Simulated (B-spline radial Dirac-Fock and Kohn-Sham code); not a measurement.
**Binding energies of Am³⁷⁺**

System: the Am³⁷⁺ ion in the configuration [Kr] 4d10 4f12; nuclear rms radius 5.9048 fm (A = 243).

These are calculated numbers from a radial finite-basis atomic code; the model is Dirac-Fock ΔSCF + Breit + QED. The model has no electron correlation. Energies are counted from the vacuum level.

All terms are in eV, carry their sign (relaxation lowers the binding energy) and add up to the binding energy; ⟨r⟩ is the mean radius of the orbital in the initial state.

| subshell | −ε (Koopmans) | relaxation | Gaunt | retardation | self-energy | vacuum polarisation | binding energy | ⟨r⟩ (bohr) |
| --- | --- | --- | --- | --- | --- | --- | --- | --- |
| 1s | 127209.2 | -86.73 | -593.75 | 57.44 | -389.55 | 101.94 | 126298.6 | 0.013 |
| 2s | 25280.6 | -44.70 | -74.04 | 5.85 | -65.24 | 16.54 | 25119.0 | 0.054 |
| 2p1/2 | 24428.8 | -50.54 | -124.33 | 11.60 | -6.87 | 2.20 | 24260.8 | 0.043 |
| 2p3/2 | 19925.2 | -44.06 | -77.70 | 18.81 | -6.15 | -0.46 | 19815.6 | 0.054 |
| 3s | 7456.1 | -19.06 | -15.58 | 1.30 | -15.47 | 3.92 | 7411.2 | 0.140 |
| 3p1/2 | 7069.4 | -20.57 | -25.66 | 2.00 | -2.10 | 0.59 | 7023.7 | 0.131 |
| 3p3/2 | 6007.4 | -17.38 | -15.75 | 3.97 | -1.73 | -0.13 | 5976.3 | 0.150 |
| 3d3/2 | 5405.2 | -20.73 | -11.93 | 1.24 | 0.85 | -0.15 | 5374.5 | 0.129 |
| 3d5/2 | 5194.8 | -19.67 | -8.64 | 1.35 | 0.32 | -0.14 | 5168.0 | 0.135 |
| 4s | 2839.6 | -4.06 | -4.37 | 0.42 | -4.38 | 1.11 | 2828.3 | 0.299 |
| 4p1/2 | 2662.0 | -4.26 | -6.92 | 0.57 | -0.58 | 0.17 | 2651.0 | 0.296 |
| 4p3/2 | 2364.9 | -3.19 | -4.10 | 1.11 | -0.48 | -0.04 | 2358.2 | 0.329 |
| 4d3/2 | 2082.9 | -3.55 | -2.76 | 0.30 | 0.21 | -0.04 | ? | 0.322 |
| 4d5/2 | 2027.1 | -3.22 | -1.92 | 0.34 | 0.07 | -0.04 | 2022.3 | 0.331 |
| 4f | 1656.8 | -3.91 | -0.56 | 0.05 | 0.15 | -0.03 | 1652.6 | 0.314 |

Question: Which binding energy belongs in the row of 4d3/2?

Answer: 2077.0 eV, the sum of the terms in that row (to rounding).

For the deepest level, K (1s), the Breit terms make up -0.425 % of the binding energy, QED -0.228 % and orbital relaxation -0.069 %.

Spin-orbit splittings: 2p 4445.2 eV, 3p 1047.4 eV, 3d 206.5 eV, 4p 292.8 eV, 4d 54.72 eV.

Going to the tabulated ground configuration of the next ion removes an electron from N6,7 (4f), computed at 1652.6 eV. NIST lists 1570 ± 80 eV as the ionisation energy of this species (theoretical), -82.56 eV from the computed value. Where a p, d or f shell is open in either ion the computed value averages over both j values and all terms, while the table refers to the lowest levels; that difference holds spin-orbit splitting (largest in heavy or highly charged ions), term energies where several electrons share open shells, and correlation, and it can reach 10 % or more.
